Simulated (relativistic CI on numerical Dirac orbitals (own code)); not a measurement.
## No LXXXI: q coefficients and field-shift factors

Method of calculation: Dirac-Coulomb-Breit CI, separate exchange-only KLI orbitals for each configuration, derivatives by finite differences, unscaled Slater integrals, QED left out (own radial code, finite nucleus).

Configuration list (outside the closed core [Ne] 3s2): 3p6 3d4, 3p5 3d5, 3p4 3d6, 3p6 3d3 4p, 3p6 3d2 4s2, 3p6 3d2 4s 4p. Levels of other configurations are missing.

With x = (α/α₀)² − 1 an excitation energy changes as ω = ω₀ + qx; K = 2q/ω₀ is the relative enhancement. Terms are leading LS components, so labels can repeat. The field-shift factor is F = δν/δ⟨r²⟩ for the transition from the lowest level.

Lowest level 3p6 3d4 3P_0.

| Level | ω₀ (cm⁻¹) | q (cm⁻¹) | F (GHz/fm²) |
| --- | --- | --- | --- |
| 3p6 3d4 5D_1 | 2528079 | 2.74e+06 | 360 |
| 3p6 3d4 1G_4 | 2651910 | 2.697e+06 | 362 |
| 3p6 3d4 1D_2 | 2724907 | 2.733e+06 | 366 |
| 3p6 3d4 3F_3 | 2759968 | 2.729e+06 | 367 |
| 3p6 3d4 5D_2 | 5148971 | 5.474e+06 | 722 |
| 3p6 3d4 5D_0 | 5165369 | 5.491e+06 | 726 |
| 3p6 3d4 3H_4 | 5181429 | 5.451e+06 | 723 |
| 3p6 3d4 5D_3 | 5219106 | 5.471e+06 | 725 |
| 3p6 3d4 3H_5 | 5233514 | 5.425e+06 | 724 |
| 3p6 3d4 1I_6 | 5254096 | 5.397e+06 | 724 |
| 3p6 3d4 3D_1 | 5340174 | 5.484e+06 | 730 |
| 3p6 3d4 3F_3 | 5346117 | 5.451e+06 | 728 |
| 3p6 3d4 3G_4 | 5353513 | 5.437e+06 | 728 |
| 3p6 3d4 3F_2 | 5389617 | 5.461e+06 | 729 |
| 3p6 3d4 3F_2 | 5550319 | 5.485e+06 | 737 |
| 3p6 3d4 3F_4 | 5612855 | 5.473e+06 | 736 |
| 3p6 3d4 1D_2 | 5800789 | 5.509e+06 | 745 |
| 3p6 3d4 1S_0 | 6036243 | 5.547e+06 | 754 |
| 3p5 3d5 3F°_4 | 6389024 | 3.129e+06 | 671 |
| 3p5 3d5 3P°_2 | 6466596 | 3.142e+06 | 671 |
| 3p5 3d5 3D°_3 | 6589246 | 3.152e+06 | 676 |
| 3p5 3d5 3D°_1 | 6957554 | 3.168e+06 | 689 |
| 3p6 3d4 5D_4 | 7816418 | 8.21e+06 | 1090 |

At this charge energies of transitions that change n are usually good to better than 1 %, and those within a shell (Δn = 0) to a few per cent.

Q: Which transition from the lowest level has the largest |K|?

A: 3p6 3d4 5D_1 at 2528079 cm⁻¹, K = 2.17.
